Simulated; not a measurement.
The thorium ion Th3+, 87 electrons, occupied as [Rn] 5f1 (the NIST ground configuration).

Method: Dirac Kohn-Sham, PBE, spin-unpolarised, spherical densities, finite nucleus; open shells are shared between the two j in proportion to 2j + 1; Fermi nuclear charge, rms radius 5.7848 fm; computed with a radial shooting solver on a logarithmic mesh with Libxc functionals.

Energy parts (eV):
total: -721667.72
kinetic: 872672.95
electron-nucleus: -1850433.28
Hartree: 268581.15
exchange-correlation: -12488.54

Orbitals (lengths in bohr, moments of r in powers of bohr; r(max) is where P^2 peaks):
orbital,occ.,eigenvalue (eV),r(max),<r^4>
1s1/2,2,-109682.5,0.008453,2.205e-07
2s1/2,2,-20333.14,0.05021,0.00003025
2p1/2,2,-19611.21,0.03601,0.00001738
2p3/2,4,-16178.60,0.04469,0.00003171
3s1/2,2,-5108.228,0.1415,0.001078
3p1/2,2,-4776.184,0.1312,0.0009164
3p3/2,4,-3990.022,0.1484,0.001421
3d3/2,4,-3453.183,0.1144,0.0009055
3d5/2,6,-3291.812,0.1190,0.001028
4s1/2,2,-1297.143,0.3156,0.02218
4p1/2,2,-1147.797,0.3117,0.02270
4p3/2,4,-945.2123,0.3455,0.03397
4d3/2,4,-704.2857,0.3337,0.03627
4d5/2,6,-666.8036,0.3436,0.04061
4f5/2,6,-350.7962,0.2942,0.04571
4f7/2,8,-341.2420,0.2986,0.04833
5s1/2,2,-299.1720,0.6612,0.4189
5p1/2,2,-242.2417,0.6822,0.5113
5p3/2,4,-195.9305,0.7540,0.7734
5d3/2,4,-112.4278,0.8224,1.388
5d5/2,6,-105.6461,0.8465,1.574
5f5/2,0.428571,-22.8840,1.157,17.98
5f7/2,0.571429,-22.2499,1.181,19.76
6s1/2,2,-64.7724,1.423,10.13
6p1/2,2,-48.5309,1.558,16.08
6p3/2,4,-40.7953,1.743,25.29
6d3/2,0,-21.8571,2.270,90.95
6d5/2,0,-21.1346,2.345,102.1
7s1/2,0,-20.8973,3.206,229.8
7p1/2,0,-16.6282,3.657,390.5
7p3/2,0,-15.0288,4.007,546.3

The highest occupied level is 5f7/2 at -22.250 eV. The density falls to 0.001 e/bohr^3 at r = 3.68 bohr. For comparison, the ionisation energy in NIST's Atomic Spectra Database is 28.65 eV (measured). In exact Kohn-Sham theory the highest level is minus the ionisation energy, but local and semilocal functionals leave it too shallow, through self-interaction and a potential that decays too fast; potentials with the right tail come closer. The electron density at the nucleus is 5.216e+06 e/bohr^3. Summed over all electrons, <r^2> = 52.33 bohr^2, which gives a Langevin (diamagnetic) susceptibility term of -41.4 x 10^-6 cm^3/mol.

Beside tabulated values, note that spin-unpolarised runs miss the spin-polarisation part of the exchange energy of open shells.

Cost: the run behind this took 0.21 s on one thread (processor not recorded).
